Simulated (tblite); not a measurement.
Compound: C4H11NOSi.
Geometry (GFN2-xTB, Å), atoms numbered from 1 in this order:
```
atom  x, y, z in Å
C1     2.7209    0.6621   -0.6009
O2     1.4540    0.3646   -1.1089
Si3    0.0555    0.2873   -0.2878
N4    -0.0142    1.5873    0.8522
C5    -1.3829   -0.1404   -1.4575
C6    -1.8541   -1.2382   -0.4840
C7    -0.6375   -1.3251    0.4595
H8     2.6705    1.4793    0.1200
H9     3.1465   -0.2135   -0.1063
H10    3.3591    0.9498   -1.4371
H11    0.2983    2.4974    0.5517
H12   -0.8303    1.6809    1.4341
H13   -1.0866   -0.5505   -2.4188
H14   -2.1358    0.6202   -1.6467
H15   -2.0872   -2.1807   -0.9769
H16   -2.7391   -0.9130    0.0614
H17   -0.0412   -2.2119    0.2569
H18   -0.9047   -1.3493    1.5126
```

Method: GFN2-xTB as coded in tblite; computed harmonic values from a numerical Hessian at the method's own geometry, unscaled. This tight-binding method is rough: wavenumbers can miss measured ones by several per cent, in bad cases by 10 to 20. One conformer, not necessarily the lowest.

Harmonic wavenumbers (cm⁻¹): 66.8, 74.1, 93.5, 130.8, 164.1, 192.4, 229.8, 248.4, 301.3, 493.7, 535.6, 662.5, 693.0, 706.3, 740.5, 794.0, 851.6, 878.6, 925.5, 992.6, 1006.0, 1054.4, 1128.2, 1132.4, 1150.5, 1169.0, 1193.5, 1219.2, 1230.5, 1289.2, 1409.6, 1476.2, 1477.5, 1479.3, 1487.2, 1504.3, 1511.7, 2956.6, 2974.1, 2981.4, 2986.0, 3000.1, 3007.4, 3015.3, 3021.1, 3029.0, 3465.1, 3511.6.

A = 3671, B = 1528, C = 1384 MHz; mass 117.061 u (most abundant isotopes); point group C1, symmetry number 1.

Task: What is the zero-point energy?

Result: Half the sum of the wavenumbers: 32821 cm⁻¹ = 93.84 kcal/mol.

Task: Give the ideal-gas entropy at 298.15 K and 1 bar in the rigid-rotor, harmonic-oscillator model (classical rotation).

Result: Translation 40.21, rotation 28.12, vibration 28.39: S = 96.7 cal/(mol K).

Task: And Cp and H(298.15 K) − H(0)?

Result: Cp = 36.07 cal/(mol K), of which vibrations give 28.12 (their classical limit is 48 R = 95.4); H(298.15 K) − H(0) = 6.79 kcal/mol without the zero-point energy, 4.42 from vibrations.

Task: How do the functions run with temperature in this model?

Result: 
```tsv
T (K)	S (cal/(mol K))	Cp (cal/(mol K))	H − H(0) (kcal/mol)	G − H(0) (kcal/mol)	ln q(vib)
100	68.2	19.5	1.33	-5.49	1.62
200	84.2	27.4	3.68	-13.16	4.32
300	96.9	36.2	6.86	-22.23	6.87
500	119.5	52.8	15.84	-43.92	11.75
800	148.2	69.1	34.34	-84.23	18.65
1000	164.4	76.3	48.91	-115.53	22.91
```

q(vib) and H(0) count from the zero-point level.

Task: Which modes carry the vibrational entropy at 298.15 K?

Result: 66.8 cm⁻¹: 4.25; 74.1 cm⁻¹: 4.04; 93.5 cm⁻¹: 3.59; 130.8 cm⁻¹: 2.93; 164.1 cm⁻¹: 2.50; 192.4 cm⁻¹: 2.20 cal/(mol K); the other 42 give 8.88 together.

Hindered rotation and anharmonicity are outside this model. Other conformers, if any are populated, would add a mixing term that is left out. The structure is chiral; the term R ln 2 for an equal mix with its mirror image is left out.

Cost: the GFN2-xTB harmonic vibrations run behind this (18 atoms in its input) took 1 s (wall time) on one thread of Arm Neoverse N1, with a peak memory of 0.18 GiB. The host was shared, so the time is rough.
